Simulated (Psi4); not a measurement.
Cl$_{2}$Pb, triplet, geometry from GFN2-xTB (such geometries of metal compounds can be far from the true shape) (the spin is typed, not shown lowest) (core potentials on Pb).

The Psi4 input:
```
memory 2 GB

molecule mol {
0 3
Pb    0.011449   -0.016426    0.686590
Cl    0.852865    1.015832   -1.647220
Cl   -0.908088   -0.936603   -1.664566
}

set {
  basis def2-sv(p)
  reference uks
}

energy('pbe0')
print_variables()
```

**Question.** Predict the <S^2> from PBE0/def2-SV(P) (Psi4).

**Answer.** 2.005

**Question.** Estimate the total energy that PBE0/def2-SV(P) returns for this input.

**Answer.** -1112.686285 Ha

**Question.** Predict the number of basis functions from PBE0/def2-SV(P).

**Answer.** 62

**Question.** What dipole moment does PBE0/def2-SV(P) give?

**Answer.** 3.46 D

**Question.** What nuclear repulsion energy does PBE0/def2-SV(P) give?

**Answer.** 205.4730 Eh

These values belong to the state on which the SCF converged, which isn't shown to be the lowest.
